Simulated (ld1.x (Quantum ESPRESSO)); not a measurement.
## samarium PAW: all-electron and pseudo phase curves

```
Element                 : Sm
Generator               : ld1.x (Quantum ESPRESSO) 7.5
Type                    : PAW
Functional              : PW91
Relativity              : scalar-relativistic
Frozen core             : [Kr] 4d10 4f5
Valence charge          : 11
Reference configuration : 5s2 5p6 5d1 6s2 6p0
Partial waves           : 5s (bound): rcut 1.85, rcutus 2.05 bohr; 6s (bound): rcut 1.85, rcutus 2.05 bohr; 5p (bound): rcut 2.35, rcutus 2.60 bohr; 6p (bound, empty): rcut 2.35, rcutus 2.60 bohr; 5d (bound): rcut 1.85, rcutus 2.00 bohr; 5d channel at 0.2 Ry: rcut 1.85, rcutus 2.00 bohr
Local potential         : all-electron potential smoothed inside 1.85 bohr (lloc = -1)
Core correction         : Bessel-smoothed model core inside 1.70 bohr
Augmentation charge     : BESSEL, radius 1.95 bohr
```

The phase is arctan(r·u′/u) with u = r·R(r), unwrapped; energies in Ry, scanned from -5 to 5 Ry. A pole is an energy at which the radial function vanishes at the test radius. The pseudo phase is shifted by a multiple of π to meet the all-electron one at the reference energy, and phase errors are pseudo minus all-electron; the curves can meet again beyond the range given. Levels narrower than the energy grid can be missing from the lists of poles.

```json
{"channel": "s", "radius (bohr)": "2.83", "reference energy (Ry)": "-0.30", "poles, all-electron": "-3.35, 3.06", "poles, pseudo": "-3.35, 2.42, 4.70", "unbroken range about the reference energy with phases within 0.05 rad": "below 2.3", "phase error 1 Ry above the reference energy (rad)": "-0.016"}
{"channel": "p", "radius (bohr)": "2.83", "reference energy (Ry)": "-0.10", "poles, all-electron": "-1.69, 4.46", "poles, pseudo": "-1.69, 4.05", "unbroken range about the reference energy with phases within 0.05 rad": "below 1.2", "phase error 1 Ry above the reference energy (rad)": "-0.017"}
{"channel": "d", "radius (bohr)": "2.83", "reference energy (Ry)": "-0.20", "poles, all-electron": "0.70", "poles, pseudo": "0.70", "unbroken range about the reference energy with phases within 0.05 rad": "the whole range", "phase error 1 Ry above the reference energy (rad)": "-0.000"}
```

The ghost test of this file was not conclusive. Its overlap operator is not positive definite in a basis up to 400 Ry (lowest eigenvalue p -0.11), so the file is unfit for use: the generalised eigenproblem breaks down once the basis is large enough, and its test numbers describe a broken file.

Phases in the s channel:

```tsv
E (Ry)	all-electron	pseudo
-5.00	1.383	1.383
-4.74	1.373	1.373
-4.48	1.360	1.360
-4.22	1.342	1.341
-3.96	1.308	1.308
-3.70	1.202	1.201
-3.44	-1.340	-1.340
-3.18	-1.687	-1.688
-2.92	-1.742	-1.742
-2.66	-1.772	-1.772
-2.40	-1.796	-1.797
-2.14	-1.820	-1.821
-1.88	-1.846	-1.847
-1.62	-1.877	-1.877
-1.36	-1.915	-1.915
-1.10	-1.965	-1.965
-0.84	-2.034	-2.035
-0.58	-2.138	-2.138
-0.32	-2.307	-2.307
-0.06	-2.608	-2.609
0.20	-3.123	-3.129
0.46	-3.705	-3.718
0.72	-4.087	-4.104
0.98	-4.300	-4.317
1.24	-4.425	-4.445
1.50	-4.506	-4.529
1.76	-4.564	-4.591
2.02	-4.606	-4.641
2.28	-4.640	-4.687
2.54	-4.668	-4.736
2.80	-4.691	-4.805
3.06	-4.712	-4.967
3.32	-4.731	-6.470
3.58	-4.749	-7.597
3.84	-4.767	-7.733
4.10	-4.784	-7.788
4.36	-4.802	-7.822
4.62	-4.822	-7.847
4.88	-4.843	-7.867
```

Cost: the run behind this took 11 s on one thread (processor not recorded).
